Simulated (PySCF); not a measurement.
C6H7BrNPS.
Z-matrix (Å and degrees, PBE0-D3(BJ)/def2-SVP geometry), rows numbered from 1:
```
C 
S   1  1.8114
C   2  1.7818  1  100.66
C   3  1.4164  2  121.14  1   -75.37
Br  4  1.9008  3  119.28  2     0.60
N   4  1.3099  3  126.79  2  -179.06
C   6  1.3241  4  122.20  3     0.83
P   7  1.7387  6  127.94  4     0.45
C   3  1.4040  2  118.57  1   107.22
C   9  1.5024  3  120.63  2    -1.79
H   1  1.0990  2  111.08  3    62.99
H   1  1.0986  2  111.12  3   -60.53
H   1  1.0991  2  105.84  3  -178.85
H   7  1.0993  6  114.89  4   179.97
H  10  1.1007  9  110.80  3   -55.48
H  10  1.1007  9  110.97  3    62.41
H  10  1.0996  9  111.06  3  -176.81
```

The closed-shell ground state was solved at several levels (PySCF, density fitting, gas phase). Relativistic effects, spin–orbit coupling among them, are left out although an element past zinc is present.

```
            level  basis functions  total energy (Eh)  HOMO (eV)  LUMO (eV)  gap (eV)  dipole (D)
    PBE0/pcSseg-1              243         -3600.0318      -6.72      -2.13      4.59        2.61
wB97X-D/def2-SVPD              288         -3600.4948      -8.52      -0.49      8.03        2.63
```

Question: What might KT3/pcSseg-1 (243 basis functions) give for the same quantities?

Answer: Total energy -3620.1496 Eh, HOMO -5.57 eV, LUMO -2.80 eV, gap 2.77 eV, dipole 2.41 D.

Question: Over all these levels, which gives the widest orbital gap and which the narrowest?

Answer: wB97X-D/def2-SVPD (range-separated hybrid) has the widest, 8.03 eV, and KT3/pcSseg-1 (GGA) the narrowest, 2.77 eV. Functional and basis both differ between the two, so the spread mixes both effects.

Question: How far do the dipole and the HOMO energy spread over the levels?

Answer: The dipole runs from 2.41 to 2.63 D (mean 2.55 D) and the HOMO from -8.52 to -5.57 eV.

One conformer stands for the species.

Note: wB97X-D ran without an empirical dispersion term, which enters the total energy and its gradient alone.

Wall time of the runs with 17 atoms in the input: PBE0/pcSseg-1 NMR shielding, 1.9 min; KT3/pcSseg-1 NMR shielding, 1.9 min; TDDFT wB97X-D/def2-SVPD, 19 min. They ran on one thread of Arm Neoverse N1. This isn't a like-for-like benchmark. The hosts were shared with other jobs.
